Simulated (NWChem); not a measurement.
|  | SMILES | formula | geometry optimised at |
|---|---|---|---|
| A | [BeH2] | BeH2 | PBE0/def2-SVP |
| B | B=N | BNH2 | PBE0-D3(BJ)/def2-TZVP |
| C | [AlH3] | AlH3 | PBE0-D3(BJ)/def2-TZVP |
| D | [S]=[Sn] | SnS, singlet | PBE0/def2-SVP |

### Question
Rank by vertical ionisation energy (ΔSCF), lowest first, as NWChem gives it at B3LYP/def2-TZVP; def2 core potentials past Kr.

### Answer
D (9.62 eV), C (11.20 eV), B (11.42 eV), A (11.84 eV)
